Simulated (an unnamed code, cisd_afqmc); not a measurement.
Species: SnH2, charge 0, singlet. The singlet is the ground state. SnH2 (SMILES [SnH2]).
B3LYP-D3(BJ)/def2-TZVP minimum from the unnamed code:
```
Sn
H 1 1.7807
H 1 1.7807 2 90.56
```

Total energies in def2-SVP, 6 correlated electrons, 9 frozen orbitals. UHF or UKS for unpaired electrons; spin-orbit terms are left out. Cores are frozen in correlated methods (noble-gas shells, and filled d and f shells in the p block). Past Kr the def2 sets carry scalar-relativistic core potentials. AFQMC is phaseless with a CISD trial state; ± is one standard error, without the phaseless bias. Outlying blocks are dropped, and bars are widened where a walk drifts. Over all cases where full CI ran beside it in this data, AFQMC minus full CI had a median of +0.1 mEh and passed +0.4 mEh in a tenth of the cases. Spin-orbit terms, left out, reach several kcal/mol for Br and I, and more for heavier atoms. The restricted determinant of H2Sn ([SnH2], singlet) is unstable towards broken spin symmetry in at least one set run.

```csv
method,program,energy (Eh),error against FCI (mEh)
HF,unnamed code,-214.46757,101.83
MP2,unnamed code,-214.54242,26.98
CCSD,unnamed code,-214.56708,2.32
CCSD(T),unnamed code,-214.56884,0.56
CCSDT(Q),unnamed code,-214.56938,0.02
CCSDTQ,unnamed code,-214.56940,0.00
AFQMC/CISD,cisd_afqmc,-214.5691 ± 0.0001,0.3 ± 0.1
FCI,unnamed code,-214.56940,0.00
```
